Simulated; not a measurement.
`C=[C](N)[AlH2]` + H₂O → `C=C(N)O` + `[AlH3]` at 600 K and 1 bar (formal hydrolysis of a C–Al bond).

Calculated with an electronic-structure code (gas phase, PBE0-D4/def2-TZVP geometries, no zero-point term in ΔE). CCSD(T)/CBS adds triple-zeta CCSD(T) − MP2 to the extrapolated MP2 energy (def2 sets, frozen cores). This one scheme is used for every species. One conformer a species, not always the lowest.

| species | CCSD(T)/CBS energy (Eh) | H − E (kJ/mol) | S (J/(mol·K)) |
| --- | --- | --- | --- |
| `C=[C](N)[AlH2]` | -376.39051 | 246.1 | 403.9 |
| H₂O | -76.37941 | 76.8 | 212.8 |
| `C=C(N)O` | -208.96738 | 240.4 | 355.6 |
| `[AlH3]` | -243.78045 | 74.2 | 242.3 |

H − E and S are ideal-gas, rigid-rotor, harmonic terms from PBE0-D4/def2-TZVP, for one conformer and one mirror image of each species. 1 Eh = 2625.50 kJ/mol, R = 8.31446 J/(mol·K).

By hand: ΔE, ΔH, ΔS and ΔG.

ΔE = (-208.96738) + (-243.78045) − (-376.39051) − (-76.37941) = 0.02209 Eh = 58.0 kJ/mol. Δ(H − E) = 240.4 + 74.2 − 246.1 − 76.8 = -8.3, so ΔH = 49.7 kJ/mol. ΔS = 355.6 + 242.3 − 403.9 − 212.8 = -18.8 J/(mol·K). ΔG = 49.7 − 600 × (-18.8)/1000 = 61.0 kJ/mol.

By hand: the equilibrium constant, and the temperature at which ΔG would vanish if ΔH and ΔS stayed fixed.

log₁₀ K = −ΔG/(RT ln 10) = -5.3. ΔH and −TΔS have one sign here, so there is no such temperature.

ΔH outweighs TΔS. A doubt of 5 kJ/mol in ΔE shifts log₁₀ K by 0.4 here. Other conformers and mirror images would add mixing entropy, several J/(mol·K) or more a flexible species. These are equilibria of isolated gas molecules and say nothing of rates. Largest T1 diagnostic: 0.012 (customary marks: 0.02 for closed shells, 0.045 for open ones).

Wall-clock times of runs on species here (3 to 10 atoms): PBE0-D4/def2-TZVP relaxation (4 runs), 0.8 to 37 s each; PBE0-D4/def2-TZVP vibrational analysis (4 runs), 0.8 s to 2.6 min each. They ran on 2 threads of Arm Neoverse N1 or Arm Neoverse V1 (where recorded). Some hosts were shared, and the program was a development build.
